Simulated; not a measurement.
A geometry optimisation was started from the structure below. ZrI4, start shape: square pyramidal with the centre at the apex.

```xyz
5

Zr     0.0000     0.0000     1.0988
I      2.9456     0.0000    -0.2747
I      0.0000     2.9456    -0.2747
I     -2.9456     0.0000    -0.2747
I      0.0000    -2.9456    -0.2747
```
Charge 0, spin multiplicity 1.

**Question.** What does the optimisation end at, by PBE-D3(BJ)/def2-TZVP with def2 ECPs, restricted as run?

**Answer.** After 18 energy evaluations the energy has fallen by 122.4 kcal/mol and the intended bonds are there, in a shape that is tetrahedral. The end point (Td): minimum.

Final distances Zr1–I2 2.690 Å, Zr1–I3 2.690 Å, Zr1–I4 2.690 Å, Zr1–I5 2.690 Å; angles at Zr1 109, 109, 109, 109, 110, 110°.

Bonds are judged by distance (1.2 times the sum of covalent radii, 1.32 for bridging hydrogen, 1.5 where pieces are held stiffly; atoms across a flat four-ring of two O, N, S or halogen bridges, and doubly bridged s-block atoms, are not joined).
